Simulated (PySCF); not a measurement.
# Structure elucidation problem

Molecular formula: C₆H₂ClFO₂. Simulated spectra:

$^{1}$H NMR (300 MHz, computed): δ 7.02 (m, 1H), 6.62 (m, 1H).

$^{13}$C{$^{1}$H} NMR (computed): δ 184.1 (C), 183.1 (C), 170.8 (C), 158.3 (C), 136.6 (CH), 120.3 (CH).

Computational details: GFN2-xTB geometry, shielding tensors at PBE0/pcSseg-1 (GIAO), in PySCF 2.14 (isolated molecule, non-relativistic Hamiltonian, a single conformation).

References, each an isolated molecule treated in the same way: $^{1}$H and $^{13}$C against TMS.

What is the structure?

Answers


1. The formula gives 5 degrees of unsaturation (1 ring in the answer).
2. 6 carbon signals for 6 carbons: no two carbons are equivalent.
3. Carbon types of the structure: 4 × C, 2 × CH, which accounts for all hydrogens.
4. δC 184.1, 183.1: ketone carbonyl carbon; low-lying n→π* states of the double bond to the heteroatom give a large paramagnetic term (-241 ppm).
5. δC 170.8, 158.3, 136.6, 120.3: β carbon of a C=C–C=O unit.
6. δH 7.02, 6.62: hydrogen on a β carbon of a C=C–C=O unit; a vinylic proton, deshielded by the sp2 carbon and the C=C anisotropy.

These data were computed for `O=C1C=C(Cl)C(=O)C=C1F`.

This is the structure that produced the data.

Carbons that carry Cl, above all several Cl atoms, come out too deshielded, partly because spin–orbit coupling is missing. Splittings by $^{19}$F in the carbon and heteronuclear signals aren't shown, as no couplings were computed. Shifts are as computed. Against solution values, carbons near 30 ppm lie about +3 ppm off and those near 130 ppm about +5 ppm; carbons on Cl a further +6 ppm. Of 1309 compounds with measured shifts, 239 miss one by over three times the rms of a fit or turn the order of signals round; such compounds aren't used in these exercises. Multiplicities follow the n + 1 count of equivalent neighbours, as no J values were calculated; m marks all less simple cases, F and P coupling included.

Timing: the PBE0/pcSseg-1 NMR shielding run behind this (12 atoms in its input) took 23 s of wall time on one thread of Intel Xeon 6975P-C, with a peak memory of 0.82 GiB. The host was shared, so the time is rough.
